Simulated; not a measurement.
Gas-phase electronic energies from the program, PBE0-D4/def2-TZVP geometries. CCSD(T)/CBS is the MP2 limit (def2-TZVPP, def2-QZVPP) plus CCSD(T) − MP2 in def2-TZVPP, frozen cores. This one scheme is used for every species. Each species was taken in one conformer, which may not be the lowest.

Reaction (cleavage of the Si–Si bond): `C[SiH2][SiH2][SiH2]F` + `SS` → `C[SiH2]SS` + `F[SiH2][SiH3]`

`C[SiH2][SiH2][SiH2]F`:

Z-matrix (Å, degrees):
```
C
Si 1 1.874
H 1 1.092 2 110.5
H 1 1.092 2 110.7 3 -120.3
H 1 1.092 2 110.7 3 119.7
Si 2 2.342 1 110.3 3 -57.7
H 2 1.490 1 110.9 3 -179.3
H 2 1.490 1 110.6 3 61.4
Si 6 2.341 2 108.8 1 61.4
H 6 1.491 2 111.8 1 -179.8
H 6 1.491 2 110.8 1 -59.0
F 9 1.612 6 108.5 2 -46.5
H 9 1.487 6 111.0 2 71.1
H 9 1.487 6 113.8 2 -165.7
```

`SS`:

Z-matrix (Å, degrees):
```
S
S 1 2.046
H 1 1.347 2 98.6
H 2 1.347 1 98.6 3 -90.5
```

`C[SiH2]SS`:

Cartesian coordinates in Å:
```
C -1.252 0.757 -0.133
Si 0.595 0.609 -0.304
S 1.477 -0.484 1.325
S 0.491 -2.277 1.047
H -1.513 1.294 0.781
H -1.667 1.300 -0.987
H -1.710 -0.233 -0.099
H 0.958 -0.067 -1.577
H 1.261 1.939 -0.241
H 1.361 -2.839 0.187
```

`F[SiH2][SiH3]`:

```xyz
8

F     0.154    1.518    1.677
Si   -0.308    1.099    0.197
Si    0.304   -1.122   -0.227
H    -1.782    1.277    0.116
H     0.343    2.030   -0.761
H     1.779   -1.286   -0.142
H    -0.144   -1.474   -1.602
H    -0.347   -2.042    0.743
```

```tsv
level	ΔE (kJ/mol)
CCSD(T)/def2-TZVPP	-53.9
HF/CBS(def2)	-63.2
```

Q: What does CCSD(T)/CBS give? (Best estimate.)

A: The calculation gave: -56.3 kJ/mol. The listed levels differ from it by 2.4, -6.9 kJ/mol.

Largest T1 diagnostic among the species: 0.012.

CCSD(T)/CBS has its own doubt, a few kJ/mol and more with outer-core shells, so smaller differences from it don't rank the levels.

Wall times of runs on species here (4 to 14 atoms): PBE0-D4/def2-TZVPP single point (4 runs), 0.65 to 6 s each on 2 threads, plus one NVIDIA H100 GPU for one of the runs; CCSD(T)/def2-TZVPP single point (4 runs), 2.1 s to 7.9 min each on 2 threads, plus one NVIDIA H100 GPU for one of the runs; CCSD(T)/def2-QZVPP single point, 21 s on 2 threads; PBE0-D4/def2-TZVP vibrational analysis (3 runs), 11 s to 3.6 min each on 2 threads. They ran on various AMD EPYC and Arm Neoverse processors (where recorded). Some hosts and some GPUs were shared with other jobs. The program was a development build.
